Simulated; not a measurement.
Relaxation of CH$_{5}$ClFGa (9 atoms, charge 0, multiplicity 1), to a largest force component of 0.03 eV/Å in at most 50 steps.

Level of theory: RKS PBE-D4/def2-SVP.

```xyz
9
Properties=species:S:1:pos:R:3
Ga -0.053 0.212 0.167
C 0.033 0.152 2.144
H -0.924 -0.173 2.598
H 0.868 -0.480 2.506
H 0.236 1.177 2.521
Cl 1.891 0.187 -0.820
H -1.295 0.409 -0.771
F -0.414 -2.560 0.897
H -0.193 -2.098 1.678
```

Task: Where does it end, and by what steps?

Result: The run converged. After 25 steps the energy has fallen by 0.473 eV; H9 moved furthest, 1.63 Å.

```json
{"step": "0", "energy less start (eV)": "0.0000", "largest force component (eV/Å)": "0.314", "accepted": "yes"}
{"step": "1", "energy less start (eV)": "-0.0598", "largest force component (eV/Å)": "0.969", "accepted": "yes"}
{"step": "2", "energy less start (eV)": "-0.1271", "largest force component (eV/Å)": "0.606", "accepted": "yes"}
{"step": "3", "energy less start (eV)": "-0.1404", "largest force component (eV/Å)": "0.202", "accepted": "yes"}
{"step": "4", "energy less start (eV)": "-0.1460", "largest force component (eV/Å)": "0.106", "accepted": "yes"}
{"step": "5", "energy less start (eV)": "-0.1481", "largest force component (eV/Å)": "0.144", "accepted": "yes"}
{"step": "6", "energy less start (eV)": "-0.1489", "largest force component (eV/Å)": "0.424", "accepted": "yes"}
{"step": "7", "energy less start (eV)": "-0.1440", "largest force component (eV/Å)": "0.408", "accepted": "no"}
{"step": "8", "energy less start (eV)": "-0.1527", "largest force component (eV/Å)": "0.128", "accepted": "yes"}
{"step": "9", "energy less start (eV)": "-0.1558", "largest force component (eV/Å)": "0.091", "accepted": "yes"}
{"step": "10", "energy less start (eV)": "-0.1516", "largest force component (eV/Å)": "0.754", "accepted": "no"}
{"step": "11", "energy less start (eV)": "-0.1583", "largest force component (eV/Å)": "0.061", "accepted": "yes"}
{"step": "12", "energy less start (eV)": "-0.1609", "largest force component (eV/Å)": "0.270", "accepted": "yes"}
{"step": "13", "energy less start (eV)": "-0.1650", "largest force component (eV/Å)": "0.505", "accepted": "yes"}
{"step": "14", "energy less start (eV)": "-0.1722", "largest force component (eV/Å)": "0.995", "accepted": "yes"}
{"step": "15", "energy less start (eV)": "-0.2139", "largest force component (eV/Å)": "0.272", "accepted": "yes"}
{"step": "16", "energy less start (eV)": "-0.2405", "largest force component (eV/Å)": "0.185", "accepted": "yes"}
{"step": "17", "energy less start (eV)": "-0.2570", "largest force component (eV/Å)": "0.292", "accepted": "yes"}
{"step": "18", "energy less start (eV)": "-0.3101", "largest force component (eV/Å)": "1.139", "accepted": "yes"}
{"step": "19", "energy less start (eV)": "-0.3857", "largest force component (eV/Å)": "1.237", "accepted": "yes"}
{"step": "20", "energy less start (eV)": "-0.4499", "largest force component (eV/Å)": "0.425", "accepted": "yes"}
{"step": "21", "energy less start (eV)": "-0.4558", "largest force component (eV/Å)": "0.302", "accepted": "yes"}
{"step": "22", "energy less start (eV)": "-0.4700", "largest force component (eV/Å)": "0.239", "accepted": "yes"}
{"step": "23", "energy less start (eV)": "-0.4717", "largest force component (eV/Å)": "0.061", "accepted": "yes"}
{"step": "24", "energy less start (eV)": "-0.4725", "largest force component (eV/Å)": "0.035", "accepted": "yes"}
{"step": "25", "energy less start (eV)": "-0.4729", "largest force component (eV/Å)": "0.015", "accepted": "yes"}
```

```xyz
9
Properties=species:S:1:pos:R:3
Ga -0.262 -0.093 0.507
C -0.050 0.428 2.384
H -0.989 0.264 2.948
H 0.768 -0.152 2.853
H 0.205 1.506 2.441
Cl 1.709 -0.811 -0.412
H -1.308 0.221 -0.619
F -0.406 -2.300 0.622
H 0.481 -2.238 0.196
```

Time of the run: 69 s on 2 threads of Intel(R) Xeon(R) Platinum 8259CL CPU @ 2.50GHz (Skylake/Cascade Lake), with other jobs on the host, peak memory 0.18 GiB.
